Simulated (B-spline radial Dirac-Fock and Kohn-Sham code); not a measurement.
## Compton profile of Cm⁸⁴⁺

System: Cm⁸⁴⁺ in the configuration [Ne] 3s2.

Input file task.json (cfg lists n, l and occupation; rrms is the nuclear radius in fm):

```json
{"items": [{
  "Z": 96,
  "q": 84,
  "cfg": [[1, 0, 2], [2, 0, 2], [2, 1, 6], [3, 0, 2]],
  "A": 247,
  "rrms": 5.8153,
  "do": ["scatter"],
  "s": [0.0, 0.09, 0.11, 0.13, 0.15, 0.18, 0.21, 0.26, 0.3, 0.36, 0.43, 0.52, 0.62, 0.74, 0.88, 1.05, 1.25, 1.49, 1.78, 2.13, 2.54, 3.03, 3.61],
  "pz": [0, 0.1, 0.2, 0.3, 0.4, 0.5, 0.6, 0.8, 1.0, 1.2, 1.4, 1.6, 1.8, 2.0, 2.5, 3.0, 4.0, 5.0, 7.0, 10.0, 15.0, 20.0, 30.0, 40.0, 60.0, 100.0],
  "hv_scatter": [2000, 5000, 8047.8, 30000, 50000, 100000, 200000, 1000000]
}]}
```

Command: `python xray_run.py task.json out`

Method: the impulse approximation on relativistic Hartree-Fock (Dirac-Fock) wave functions, averaged over the configuration. Computed with a radial atomic solver. pz is in atomic units of momentum; subshell profiles are per electron, for a selection of subshells; open shells are spread over both j values by their weights.

```csv
pz,J total,J 2s1/2,J 2p1/2,J 3s1/2
0,0.2411,0.0245,0.0117,0.0490
0.8,0.2403,0.0245,0.0117,0.0486
1,0.2398,0.0245,0.0117,0.0484
1.2,0.2393,0.0244,0.0117,0.0482
1.4,0.2386,0.0244,0.0117,0.0478
1.6,0.2378,0.0244,0.0117,0.0475
1.8,0.2369,0.0243,0.0117,0.0471
2,0.2360,0.0243,0.0117,0.0467
2.5,0.2332,0.0241,0.0117,0.0454
3,0.2298,0.0240,0.0117,0.0439
4,0.2218,0.0235,0.0117,0.0404
5,0.2124,0.0230,0.0117,0.0362
7,0.1914,0.0217,0.0117,0.0272
10,0.1614,0.0191,0.0116,0.0154
15,0.1280,0.0141,0.0112,0.00576
20,0.1082,0.00937,0.0104,0.00448
30,0.07147,0.00324,0.00797,0.00316
40,0.04239,0.00107,0.00531,0.00103
60,0.01696,0.000599,0.00199,0.000156
100,0.004843,0.000373,0.000305,0.000108
```

J(0) = 0.2411. The 3s1/2 subshell gives the largest part, 41 %.

Mean momentum ⟨p⟩ by subshell (a.u.): 1s1/2 121, 2s1/2 43.7, 2p1/2 56.2, 2p3/2 44.2, 3s1/2 23.6.
